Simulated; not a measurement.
Dispersion coefficients C6 (hartree bohr^6) between ground-configuration atoms and ions, from the Casimir-Polder integral (3/pi) of alpha_A(iw) alpha_B(iw). Method: scalar-relativistic Kohn-Sham, LDA (Slater exchange, Perdew-Wang correlation), spin-polarised, spherical densities, finite nucleus; open shells are filled with parallel spins first (spin-orbit coupling, left out, can overturn this in heavy ions); Fermi nuclear charge, rms radius of each element as measured or else 0.836 A^(1/3) + 0.57 fm; computed with a radial shooting solver on a logarithmic mesh with Libxc functionals. Response by self-consistent Sternheimer equations with the Hartree and adiabatic LDA kernel, the relativistic mass of each level held fixed and spin-orbit coupling left out. For heavy and open-shell atoms this level of theory can miss by tens of per cent.

| C6 | Re+ | Tc | Zr+ | Db+ | Rf | Xe+ | K |
|---|---|---|---|---|---|---|---|
| Re+ | 245.0 |  |  |  |  |  |  |
| Tc | 437.7 | 850.5 |  |  |  |  |  |
| Zr+ | 320.0 | 616.7 | 447.6 |  |  |  |  |
| Db+ | 320.9 | 578.6 | 422.6 | 420.8 |  |  |  |
| Rf | 524.9 | 1018 | 738.2 | 693.6 | 1222 |  |  |
| Xe+ | 193.9 | 329.1 | 241.9 | 252.5 | 395.6 | 158.4 |  |
| K | 653.8 | 1451 | 1041 | 874.7 | 1764 | 451.8 | 3229 |

Static polarisabilities (bohr^3): Re+ ([Xe] 4f14 5d5 6s1) 29.07, Tc ([Kr] 4d5 5s2) 75.74, Zr+ ([Kr] 4d2 5s1) 53.57, Db+ ([Rn] 5f14 6d2 7s2) 39.38, Rf ([Rn] 5f14 6d2 7s2) 101.2, Xe+ ([Kr] 4d10 5s2 5p5) 18.20, K ([Ar] 4s1) 255.3. The combination rule 2 Ca Cb / ((alpha_b/alpha_a) Ca + (alpha_a/alpha_b) Cb) gives 351.8 for Rf-Xe+, against 395.6 from the integral.

Run times: 7 timed runs behind this needed 1.1 to 4.5 s of wall time each (median 2.4 s), on one thread (processor not recorded).
